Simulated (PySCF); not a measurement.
Compound: C₆H₆NS (charge +1).
SMILES with atom numbers: `[H]/[N:1]=[CH:2]/[c:3]1[cH:4][cH:5][cH:6][s+:7][cH:8]1` (hydrogens: H9 on N1; H10 on C2; H11 on C4; H12 on C5; H13 on C6; H14 on C8)

The geometry is computed with GFN2-xTB (gas phase).

(1) Give the optimised bond lengths and angles.

## Answers

(1) 
| bond | length (Å) |
| --- | --- |
| N1=C2 | 1.253 |
| C2–C3 | 1.480 |
| C3–C4 | 1.402 |
| C4–C5 | 1.388 |
| C5–C6 | 1.376 |
| C6–S7 | 1.690 |
| S7–C8 | 1.690 |
| C3–C8 | 1.380 |
| N1–H9 | 1.015 |
| C2–H10 | 1.095 |
| C4–H11 | 1.082 |
| C5–H12 | 1.082 |
| C6–H13 | 1.081 |
| C8–H14 | 1.082 |

A selection of angles:
| angle | degrees |
| --- | --- |
| C2–N1–H9 | 117.1 |
| N1–C2–C3 | 118.1 |
| N1–C2–H10 | 126.6 |
| C3–C2–H10 | 115.3 |
| C2–C3–C4 | 118.3 |
| C2–C3–C8 | 119.8 |
| C4–C3–C8 | 121.8 |
| C3–C4–C5 | 123.2 |
| C3–C4–H11 | 116.1 |
| C5–C4–H11 | 120.7 |
| C4–C5–C6 | 122.9 |
| C4–C5–H12 | 118.9 |
| C6–C5–H12 | 118.2 |
| C5–C6–S7 | 124.3 |
| C5–C6–H13 | 121.2 |
| S7–C6–H13 | 114.5 |
| C6–S7–C8 | 103.0 |
| S7–C8–H14 | 114.4 |
| C3–C8–S7 | 124.8 |
| C3–C8–H14 | 120.8 |

Dihedral angles: N1–C2–C3–C4 0° (synperiplanar); H9–N1–C2–C3 180° (antiperiplanar).

S7 (ring sulfur) is bent (angle 103.0°). C8 (aromatic CH next to a ring sulfur) is planar (angles 124.8°, 120.8° and 114.4°, sum 360.0°, 0.00 Å off the plane of its three neighbours). The C–C distances run from 1.376 Å (C5–C6, aromatic) to 1.480 Å (C2–C3, drawn single), a spread of 0.104 Å. C4 (aromatic CH carbon) is planar (angles 123.2°, 120.7° and 116.1°, sum 360.0°, 0.00 Å off the plane of its three neighbours). C5 (aromatic CH carbon) is planar (angles 122.9°, 118.9° and 118.2°, sum 360.0°, 0.00 Å off the plane of its three neighbours). C2 (imine carbon) is planar (angles 126.6°, 118.1° and 115.3°, sum 360.0°, 0.00 Å off the plane of its three neighbours). Of the pairs four or more bonds apart, N1···H11 is among the closest relative to their van der Waals radii: 2.33 Å, 85 % of the sum of Bondi's values.

Point group: Cs (tolerance 0.08 Å). GFN2-xTB frequencies: not computed here.

One conformer stands for the species.

The PBE0/pcSseg-1 NMR shielding run behind this (14 atoms in its input) took 23 s (wall time) on one thread of Arm Neoverse V1, with a peak memory of 0.82 GiB. The host was shared with other jobs, which can slow a run.
